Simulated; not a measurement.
Results of a calculation; reference values are marked as such.
Dynamic dipole polarisability and lines of the neodymium ion Nd24+, [Kr]. Level of theory: scalar-relativistic Kohn-Sham, LDA (Slater exchange, Perdew-Wang correlation), spin-unpolarised, spherical densities, finite nucleus; Fermi nuclear charge, rms radius of each element as measured or else 0.836 A^(1/3) + 0.57 fm (a radial shooting solver on a logarithmic mesh with Libxc functionals). Time-dependent linear response with the Hartree and adiabatic LDA kernel, continuum included through the Sternheimer equations, no spin-orbit coupling, so fine structure and intercombination lines are absent. Lines are the poles of the dipole polarisability below minus the highest occupied eigenvalue, found on a grid refined at the orbital gaps; the lowest seven at most are given, and weak or close lines can be missed. The first line takes the name of the lowest orbital gap if no other gap lies below it; otherwise a line is named after a gap within 0.6 % of it, if that gap stands alone.

photon energy (eV)  alpha (bohr^3)
0                           0.1470
13.962                      0.1483
69.811                      0.1871
125.66                      0.5592
181.51                     -0.2019
237.36                    -0.05271
293.21                   -0.009245

Lines (eV, oscillator strength): 144.15 (8.601 nm, 4p-4d), f = 3.64; 342.94 (3.615 nm, 4p-5s), f = 0.620; 432.40 (2.867 nm, 4p-5d), f = 0.682; 464.37 (2.670 nm, 4s-5p), f = 0.317; 530.94 (2.335 nm, 4p-6s), f = 0.134; 577.30 (2.148 nm, 4p-6d), f = 0.307. Higher lines, where found, are left out when the end of the mesh affects them. Those listed give 94 % of the static polarisability (sum of f/w^2). Orbital energy gaps for comparison: 4p-4d 117.89 eV; 4p-5s 342.06 eV; 4p-5d 431.10 eV; 4s-5p 463.22 eV; 4p-6s 530.55 eV.

Timing: the calculation behind this took 11 s of wall time on one thread (processor not recorded).
